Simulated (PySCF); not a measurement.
Isomers of C3H7BrOSi. Theory: PBE0-D3(BJ)/def2-SVP geometry optimisation, gas phase (PySCF). Energies are electronic, without zero-point or thermal terms, for one conformer each. No frequencies were run at this level. Point groups hold within 0.08 Å.

Problem. Rank from lowest to highest electronic energy at this level (kcal/mol).
A. `[CH2:1]=[C:2]([Br:3])[CH2:4][SiH2:5][OH:6]` with C1–C2–C4–Si5 109°, C2–C4–Si5–O6 71°, C4–Si5–O6–H -46°
B. `[Br:1][SiH2:2][O:3][CH:4]1[CH2:5][CH2:6]1` with Br1–Si2–O3–C4 -174°, Si2–O3–C4–C5 148°
C. `[Br:1][Si@H:2]1[CH2:3][CH2:4][CH2:5][O:6]1` with Br1–Si2–C3–C4 131°, Si2–C3–C4–C5 -32°, C3–C4–C5–O6 43°, C4–C5–O6–Si2 -32°

Solution. C (0.0), B (32.5), A (45.5).

As drawn, the highest has an O–H bond and a C=C bond outside aromatic rings, which the lowest lacks.

```
         SMILES       E (Eh)  E rel (kcal/mol)  dipole (D)  point group       A, B, C (MHz)
 Br[Si@H]1CCCO1  -3056.31832               0.0        2.75           C1   4579, 1005, 936.2
 Br[SiH2]OC1CC1  -3056.26646              32.5        2.37           C1  6781, 678.8, 653.8
C=C(Br)C[SiH2]O  -3056.24575              45.5        1.93           C1   2650, 1244, 906.3
```

Cost: 3 timed runs behind this (PBE0-D3(BJ)/def2-SVP geometry optimisation; inputs of 13 atoms) took 75 to 90 s of wall time each, on one thread of Arm Neoverse V1 or Arm Neoverse V2 (where recorded). Some hosts were shared with other jobs, which can slow a run.
